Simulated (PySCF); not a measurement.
Isomers of C4H8GeO, mass 145.979 u with the commonest isotopes. Method used: PySCF 2.14.0, PBE0-D3(BJ)/def2-SVP geometry optimisation, gas phase. One conformer each, none proved a minimum here; rigid rotors.

Question: Order these by rotational constant C, smallest first.
A. `[CH2:1]=[C:2]1[CH2:3][C@H:4]1[O:5][GeH3:6]` with C3–C4–O5–Ge6 116°
B. `[CH2:1]=[CH:2]/[CH:3]=[CH:4]\[O:5][GeH3:6]` with C1–C2–C3–C4 180°, C3–C4–O5–Ge6 9°
C. `[CH2:1]=[CH:2][C:3](=[CH2:4])[O:5][GeH3:6]` with C1–C2–C3–C4 180°, C2–C3–O5–Ge6 -179°

Answer: B (956.5 MHz), C (984.1 MHz), A (1141 MHz).

Question: Order these by rotational constant A, largest first.
A. `[CH2:1]=[C:2]1[CH2:3][C@H:4]1[O:5][GeH3:6]` with C3–C4–O5–Ge6 116°
B. `[CH2:1]=[CH:2][C:3](=[CH2:4])[O:5][GeH3:6]` with C1–C2–C3–C4 180°, C2–C3–O5–Ge6 -179°
C. `[CH2:1]=[CH:2]/[CH:3]=[CH:4]\[O:5][GeH3:6]` with C1–C2–C3–C4 180°, C3–C4–O5–Ge6 9°

Answer: B (5365 MHz), A (4697 MHz), C (4299 MHz).

Question: Order these by radius of gyration √(Σ m r²/M), smallest first.
A. `[CH2:1]=[CH:2]/[CH:3]=[CH:4]\[O:5][GeH3:6]` with C1–C2–C3–C4 180°, C3–C4–O5–Ge6 9°
B. `[CH2:1]=[CH:2][C:3](=[CH2:4])[O:5][GeH3:6]` with C1–C2–C3–C4 180°, C2–C3–O5–Ge6 -179°
C. `[CH2:1]=[C:2]1[CH2:3][C@H:4]1[O:5][GeH3:6]` with C3–C4–O5–Ge6 116°

Answer: C (1.770 Å), B (1.882 Å), A (1.909 Å).

```json
{"SMILES": "C=C1C[C@H]1[O][GeH3]", "point group": "C1", "Ia (u·Å²)": "107.59", "Ib (u·Å²)": "363.69", "Ic (u·Å²)": "442.96", "κ": "-0.86", "μa (D)": "0.02", "μb (D)": "1.05", "μc (D)": "0.20"}
{"SMILES": "C=C/C=C\\[O][GeH3]", "point group": "near Cs", "Ia (u·Å²)": "117.54", "Ib (u·Å²)": "417.70", "Ic (u·Å²)": "528.35", "κ": "-0.85", "μa (D)": "0.99", "μb (D)": "0.88", "μc (D)": "0.13"}
{"SMILES": "C=CC(=C)[O][GeH3]", "point group": "Cs", "Ia (u·Å²)": "94.19", "Ib (u·Å²)": "425.87", "Ic (u·Å²)": "513.55", "κ": "-0.91", "μa (D)": "1.25", "μb (D)": "0.23", "μc (D)": "0.02"}
```

Run times: 3 timed runs behind this (PBE0-D3(BJ)/def2-SVP geometry optimisation; inputs of 14 atoms) took 60 s to 2.7 min of wall time each, on one thread of Arm Neoverse V2 (where recorded). Some hosts were shared with other jobs.
